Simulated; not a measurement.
Exchange energies: the exact (Fock) value of the Kohn-Sham orbitals and density-functional approximations, in hartree. Species: B4+ 1s1; Pm15+ [Kr] 4d10; Kr3+ [Ar] 3d10 4s2 4p3; Rn [Rn]. Calculated with a radial shooting solver on a logarithmic mesh with Libxc functionals: non-relativistic Kohn-Sham, exchange-only PBE, spin-polarised, spherical densities, point nucleus. Every spin shell is full or empty, so the densities are truly spherical. Functionals are evaluated on that one density, not self-consistently.

[
 {"functional": "exact", "B4+": "-1.55604", "Pm15+": "-207.721", "Kr3+": "-92.7230", "Rn": "-387.297"},
 {"functional": "LDA", "B4+": "-1.3353", "Pm15+": "-197.96", "Kr3+": "-87.586", "Rn": "-372.89"},
 {"functional": "B88", "B4+": "-1.5437", "Pm15+": "-207.64", "Kr3+": "-92.808", "Rn": "-387.38"},
 {"functional": "PBE", "B4+": "-1.5249", "Pm15+": "-206.69", "Kr3+": "-92.363", "Rn": "-385.83"},
 {"functional": "PBEsol", "B4+": "-1.4585", "Pm15+": "-203.09", "Kr3+": "-90.399", "Rn": "-380.38"},
 {"functional": "revPBE", "B4+": "-1.5477", "Pm15+": "-207.00", "Kr3+": "-92.542", "Rn": "-386.14"},
 {"functional": "RPBE", "B4+": "-1.5511", "Pm15+": "-207.10", "Kr3+": "-92.608", "Rn": "-386.26"},
 {"functional": "OPTX", "B4+": "-1.5476", "Pm15+": "-210.62", "Kr3+": "-93.580", "Rn": "-394.77"},
 {"functional": "AM05", "B4+": "-1.3852", "Pm15+": "-198.67", "Kr3+": "-88.015", "Rn": "-373.59"},
 {"functional": "B86b", "B4+": "-1.5396", "Pm15+": "-207.53", "Kr3+": "-92.806", "Rn": "-387.12"},
 {"functional": "EV93", "B4+": "-1.6154", "Pm15+": "-206.96", "Kr3+": "-92.767", "Rn": "-385.06"},
 {"functional": "TPSS", "B4+": "-1.5568", "Pm15+": "-206.90", "Kr3+": "-92.647", "Rn": "-385.43"},
 {"functional": "r2SCAN", "B4+": "-1.5568", "Pm15+": "-207.38", "Kr3+": "-92.715", "Rn": "-386.44"},
 {"functional": "MS2", "B4+": "-1.5570", "Pm15+": "-206.33", "Kr3+": "-92.343", "Rn": "-384.57"},
 {"functional": "Tao-Mo", "B4+": "-1.5570", "Pm15+": "-205.89", "Kr3+": "-92.123", "Rn": "-383.93"}
]

Time and hardware: 4 timed runs behind this needed 0.08 to 0.4 s of wall time each, on one thread (processor not recorded).
